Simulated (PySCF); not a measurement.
# Two-component Hartree-Fock for Th⁶⁶⁺ (thorium, charge +66)

Start: [Ar] 3d6; 3d3/2 filled at m_j = -3/2, -1/2, +1/2, +3/2; 3d5/2 filled at m_j = +3/2, +5/2. Calculated with PySCF 2.14 in an uncontracted even-tempered set (15 s from 23 bohr⁻², ratio 2.8; 13 p from 29 bohr⁻², ratio 2.8; 8 d from 29 bohr⁻², ratio 2.8; 3 f from 99 bohr⁻², ratio 3): generalised Hartree-Fock with the X2C-1e Hamiltonian and a Gaussian nucleus; one run each with spin-orbit coupling (SO) switched off, then screened by Boettger's factors.

| spinor shell | electrons | ε, spin-free (eV) | ε, screened SO (eV) | weight of nominal j (screened SO) | rms radius, screened SO (bohr) |
| --- | --- | --- | --- | --- | --- |
| 1s1/2 | 2 | -115101.6 | -115026.9 | 1.000 | 0.0158 |
| 2s1/2 | 2 | -25271.2 | -25244.0 | 1.000 | 0.0636 |
| 2p1/2 | 2 | -21963.4 | -24513.4 | 1.000 | 0.0534 |
| 2p3/2 | 4 | -21963.4 | -21028.2 | 1.000 | 0.0625 |
| 3s1/2 | 2 | -9454.2 | -9445.7 | 1.000 | 0.158 |
| 3p1/2 | 2 | -8495.7 | -9150.7 | 1.000 | 0.150 |
| 3p3/2 | 4 | -8495.7 | -8248.0 | 1.000 | 0.167 |
| 3d3/2 | 4 | -7741.1 | -7837.8 | 0.998 | 0.142 |
| 3d5/2 | 2 | -7741.1 | -7655.4 | 0.998 | 0.146 |

```csv
quantity,spin-free,screened SO
E (hartree),-22008.13142,-22086.91167
M_J,4,4
⟨J²⟩,20.000,20.002
⟨L²⟩,6.000,13.800
⟨S²⟩,6.000,2.743
```

Each row is a mean over spinors that exchange with the open shell spreads, by up to 48.298 eV (3p3/2).

Breit and QED terms are absent; they matter most for the inner s and p1/2 levels.

Densities and radii are taken from the X2C orbitals without a picture-change correction, which distorts them close to the nucleus.

Without spin-orbit coupling the j labels of p, d and f shells carry no meaning; the spin-free column gives the mean over the occupied spinors of each nl shell.

Of two timed runs behind this, the shorter needed 3.4 s of wall time and the longer 11 s, on one thread of Intel Xeon 6975P-C. The hosts were shared with other jobs. Work shared with other runs, such as the integrals, isn't counted.
